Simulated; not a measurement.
The numbers below are computed, except where a source is named.
Th7+, configuration [Hg] 6p3. Code: a radial shooting solver on a logarithmic mesh with Libxc functionals. Model: scalar-relativistic Kohn-Sham, PBE, spin-unpolarised, spherical densities, finite nucleus; Fermi nuclear charge, rms radius 5.7848 fm.

Unscreened Slater integrals over Kohn-Sham orbitals (eV). Empty in this configuration: 5f.

integral,value
"F0(6p,6p)",14.436
"F2(6p,6p)",7.9899
"F0(6p,6s)",15.403
"G1(6p,6s)",9.8968
"F0(6p,5d)",17.279
"F2(6p,5d)",6.2559
"G1(6p,5d)",1.9546
"G3(6p,5d)",1.8879
"F0(6p,5p)",17.716
"F2(6p,5p)",5.4531
"G0(6p,5p)",0.98792
"G2(6p,5p)",1.3736
"F0(6p,5f)",15.909
"F2(6p,5f)",7.5587
"G2(6p,5f)",5.1026
"G4(6p,5f)",3.8461
"F0(6s,6s)",16.727
"F0(6s,5d)",19.464
"G2(6s,5d)",3.5505
"F0(6s,5p)",20.065
"G1(6s,5p)",1.8629
"F0(6s,5f)",17.511
"G3(6s,5f)",5.8992
"F0(5d,5d)",26.601
"F2(5d,5d)",14.156
"F4(5d,5d)",9.6469
"F0(5d,5p)",28.577
"F2(5d,5p)",14.962
"G1(5d,5p)",18.627
"G3(5d,5p)",11.754
"F0(5d,5f)",21.615
"F2(5d,5f)",10.381
"F4(5d,5f)",6.6886
"G1(5d,5f)",12.232
"G3(5d,5f)",7.5762
"G5(5d,5f)",5.4107
"F0(5p,5p)",31.207
"F2(5p,5p)",16.875
"F0(5p,5f)",22.555
"F2(5p,5f)",9.8173
"G2(5p,5f)",7.6862
"G4(5p,5f)",5.2363
"F0(5f,5f)",18.768
"F2(5f,5f)",9.6464
"F4(5f,5f)",6.3690
"F6(5f,5f)",4.6960

Derived for the open shells (J is the average intra-shell exchange parameter used in DFT+U). 6p: J = F2/5 = 1.598 eV.

Time and hardware: the run behind this took 0.23 s on one thread (processor not recorded).
